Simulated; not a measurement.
Q: Excited configurations of Ra IV: one electron is placed in a higher orbital outside [Hg] 6p4. The ground configuration is [Hg] 6p5. Method: Dirac Kohn-Sham, PBE, spin-unpolarised, spherical densities, finite nucleus; open shells fill j = l - 1/2 first; Fermi nuclear charge, rms radius 5.7211 fm; computed with a radial shooting solver on a logarithmic mesh with Libxc functionals. Excitation = E - E(ground); binding = E(ion) - E, where the ion is the core of charge +4; n* = 4/sqrt(2 binding) in atomic units, and the quantum defect is n - n*.

outer orbital  excitation (eV)  binding (eV)     n*  quantum defect  eigenvalue (eV)  <r> (bohr)
5f5/2                   18.816        23.637  3.035           1.965          -18.048       1.935
6d3/2                   17.073        25.380  2.929           3.071          -21.401       2.756
6f5/2                   29.925        12.528  4.169           1.831          -10.654       5.131
7s1/2                   18.120        24.332  2.991           4.009          -21.343       3.517
7p1/2                   22.228        20.225  3.281           3.719          -17.672       3.994
7d3/2                   28.892        13.561  4.007           2.993          -11.901       5.542

Estimate the row for 7f5/2.

A: excitation (eV) 34.096; binding (eV) 8.356; n* 5.104; quantum defect 1.896; eigenvalue (eV) -7.292; <r> (bohr) 8.528. The Delta-SCF ionisation energy is 42.453 eV (NIST Atomic Spectra Database: 41 eV, theoretical). Self-interaction in the functional shifts the binding energies and quantum defects, so they are the method's values and not measured ones. Spin polarisation and multiplet splitting are left out, so open shells lie too high by an amount that depends on their filling.

Beside tabulated values, note that spin-unpolarised runs miss the spin-polarisation part of the exchange energy of open shells.

Cost: 9 timed runs behind this took 0.18 to 0.2 s of wall time each (median 0.2 s), on one thread (processor not recorded).
